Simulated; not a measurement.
The gradient vanishes at this geometry of GeH5 (point group D3h).

```xyz
6

Ge     0.0000     0.0000     0.0000
H      0.0000     0.0000     1.7029
H      0.0000     0.0000    -1.7029
H      1.5387     0.0000     0.0000
H     -0.7694     1.3326     0.0000
H     -0.7694    -1.3326     0.0000
```
Charge 0, spin multiplicity 2.

**Question.** A frequency calculation with Hartree-Fock/def2-TZVP, unrestricted follows. What does it show?

**Answer.** First-order saddle, 1502i cm⁻¹. Vibrational wavenumbers (cm⁻¹): 1502i, 260, 260, 838, 838, 949, 949, 1250, 1322, 2164, 2183, 2183. The lowest imaginary mode moves mainly H2, H3, H4, H5, H6. Stepping along it and relaxing lowers the energy by 30.7 kcal/mol: it ends as separated GeH4 + H (closest contact H2···H5 4.9 Å), SMILES [GeH4].[H], and the point group is then C3v (very flat minimum (lowest mode 6 cm⁻¹; its symmetry is not resolved)). At the final point <S²> = 0.75. At the end point: Which piece holds the spin is not read from the run. At the end point: Distances between the pieces and their soft modes are only loosely converged.
